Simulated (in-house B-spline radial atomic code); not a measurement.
RPA and G0W0 on LDA exchange-only: the polonium ion Po⁺

Configuration [Xe] 4f14 5d10 6s2 6p3, highest spin, mean-field start LDA exchange-only. Computed with an all-electron radial atomic-structure program (B-spline basis): all electrons, scalar-relativistic (spin-free one-electron X2C), finite nucleus, each spin shell either full or empty, empty states to l = 9 with an (l + 1/2)⁻⁴ tail; G0W0 by contour deformation at full frequency.

Without the two-electron picture change, the correlation of inner shells comes somewhat too large for so heavy an element.

Spin-orbit coupling, left out, splits p levels strongly here.

Command:
```bash
python run_gw.py task.json out
```
Settings (radii: box in bohr, nucleus in fm):
```
Z                        84
electrons                83
configuration            [Xe] 4f14 5d10 6s2 6p3
hamiltonian              x2c
method                   lda,
lmax                     9
rms_radius               5.5628
spin_polarised           True
box_radius               23.78
intervals                70
```

Cost of the run: 16 s on 1 thread of Arm Neoverse N1, on a shared host.

Energies (hartree):

| term | value |
| --- | --- |
| mean-field total | -22175.79632 |
| Hartree-Fock functional on these orbitals | -22191.36165 |
| direct second order | -8.5044 |
| second-order exchange | 2.1009 |
| SOSEX correction | 1.9754 |

Question: What is the RPA correlation energy, and what remains with SOSEX?

Answer: RPA gives -7.4461 hartree (-2.44 eV per electron); RPA + SOSEX gives -5.4707, and the second-order doubles -6.4036 hartree (no singles). SOSEX takes back 27 % of the RPA value.

Quasi-particle levels (eV):

```tsv
level	occupied	mean field	Σx - vxc	Σc	QP weight	G0W0
6p up	yes	-13.057	-4.90	?	?	?
6p down	no	-10.340	3.85	-2.38	0.916	-8.873
```

G0W0 = mean field + (Σx - vxc) + Σc, with Σc (partial-wave tail included) taken at the quasi-particle energy. Only the outer levels were computed. Levels of low weight are left out.

Question: Where does G0W0 put 6p up?

Answer: At -18.152 eV, with Σc = -0.20 eV and a quasi-particle weight of 0.883. The tabulated removal energy is 19.3 ± 1.7 eV (NIST, semi-empirical); the calculation leaves out spin-orbit coupling, Breit and QED terms, and what these don't explain is the method's own error.
